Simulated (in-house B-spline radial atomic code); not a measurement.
Settings and results of a run for Es³⁺. Method: Dirac-Kohn-Sham LC-wPBE, spherical fractional occupations, exact exchange averaged over the configuration, Fermi nucleus of rms radius 5.85048 fm. Calculated with an all-electron radial atomic-structure program (B-spline basis).

Command:
```bash
python run_scf.py task.json out
```
Settings (nuclear radius in fm, mass in u):
```
Z                99
configuration    [Rn] 5f10
hamiltonian      dirac
method           lc_wpbe
spin_polarised   False
nucleus          fermi
rms_radius       5.85048
atomic_mass      252.08298
speed_of_light   137.035999084
exact_exchange   averaged over the configuration
```

Output (hartree, bohr):
```
 radial grid: 77 intervals, B-splines of order 8, outer radius 51.8919 bohr

 iter        energy (Eh)    residual
    1      -33941.015291    2.19e+00
    2      -33954.465091    7.60e-01
    3      -33966.625280    1.83e-01
    4      -33967.279146    5.83e-02
    5      -33967.354737    3.14e-02
    6      -33967.365232    3.54e-03
    7      -33967.365274    1.50e-03
    8      -33967.365354    4.86e-04
    9      -33967.365362    2.38e-05
   10      -33967.365362    4.16e-06
   11      -33967.365362    1.31e-07

 total energy                    -33967.36536
 kinetic                           43411.0789
 electron-nucleus                 -89265.2755
 Hartree                           12434.7254
 exact exchange                      -20.5521
 exchange-correlation               -527.3420

 first-order corrections (not in the total)
   Gaunt                            55.1749
   retardation                      -5.7630
   frequency dependence             -1.4217
   self-energy                      47.0827
   Uehling                         -13.2440
   Wichmann-Kroll                    0.7613
   recoil                            0.0402

 orbital      occ     eigenvalue          <r>       <r^2>       <1/r>       <r^4>     <1/r^2>       r_max    small
 1s1/2      2.000     -5094.3475    0.0122037 0.000211564     140.557 1.31479e-07     57569.6    0.007066  1.51e-01
 2s1/2      2.000      -980.0252    0.0503158  0.00307542     36.1854 1.71292e-05     9834.74     0.04325  3.62e-02
 2p1/2      2.000      -948.8349    0.0402481  0.00207712     36.2368  9.5241e-06     3247.01     0.03013  3.65e-02
 2p3/2      4.000      -744.9326    0.0514818  0.00323352      24.823 2.06011e-05     849.132     0.04002  2.98e-02
 3s1/2      2.000      -254.0147      0.13149   0.0199621     13.0441 0.000607934     2359.08      0.1226  1.26e-02
 3p1/2      2.000      -239.4464     0.122877    0.017762     12.9713 0.000506787      813.83      0.1129  1.26e-02
 3p3/2      4.000      -191.5679     0.142967   0.0237928     9.94075 0.000886752     216.184      0.1323  1.06e-02
 3d3/2      4.000      -168.5836     0.122731   0.0176821     9.84415  0.00055025     122.633      0.1012  1.05e-02
 3d5/2      6.000      -159.3131     0.128526   0.0192638     9.28322 0.000642268     106.088      0.1062  1.00e-02
 4s1/2      2.000       -68.3355     0.283877   0.0911518     5.59739    0.011889     662.155       0.272  4.70e-03
 4p1/2      2.000       -61.5536     0.280851   0.0899623     5.49262   0.0118496     226.751      0.2671  4.60e-03
 4p3/2      4.000       -48.6181     0.319227    0.115776     4.45634   0.0194575     61.2767      0.3039  3.84e-03
 4d3/2      4.000       -37.8870     0.313209       0.113     4.28235    0.019553     33.5428      0.2906  3.63e-03
 4d5/2      6.000       -35.5770     0.324259     0.12088     4.08486   0.0222952     29.0864      0.3008  3.45e-03
 5s1/2      2.000       -16.6161     0.578891    0.374843     2.53366    0.196211     181.805      0.5547  1.61e-03
 5p1/2      2.000       -13.8290     0.596675    0.400018     2.42312    0.227293     59.8523      0.5663  1.51e-03
 5p3/2      4.000       -10.5164      0.67733    0.515077     2.02806    0.377732     16.3581      0.6397  1.23e-03
 4f5/2      6.000       -21.4412      0.30755    0.110022     3.84349    0.021051     17.8219      0.2516  3.11e-03
 4f7/2      8.000       -20.8037     0.312848    0.113692     3.76933   0.0224032     17.0636       0.256  3.04e-03
 5d3/2      4.000        -6.4215     0.742435    0.626225     1.80886    0.589885     7.99615      0.6784  1.01e-03
 5d5/2      6.000        -5.9286     0.770034    0.673725     1.73033    0.684854     6.91273      0.7014  9.53e-04
 6s1/2      2.000        -3.3889      1.27337     1.81246     1.05806     4.73192     36.8924       1.164  3.93e-04
 6p1/2      2.000        -2.5142      1.39886     2.19672     0.95147     7.10883      10.722       1.255  3.24e-04
 6p3/2      4.000        -1.9588      1.63819      3.0113    0.787256     13.4093     2.77768       1.458  2.35e-04
 5f5/2      4.286        -1.4542      1.07357     1.39013     1.23483     3.85216      2.6517      0.8332  5.20e-04
 5f7/2      5.714        -1.3837      1.10494      1.4769     1.20003     4.40308      2.4895      0.8501  4.95e-04
```

Cost of the run: 33 s on 1 thread of Arm Neoverse N1, with other jobs on the host.

For the Dirac Hamiltonian the kinetic term is c α·p + (β - 1)c².
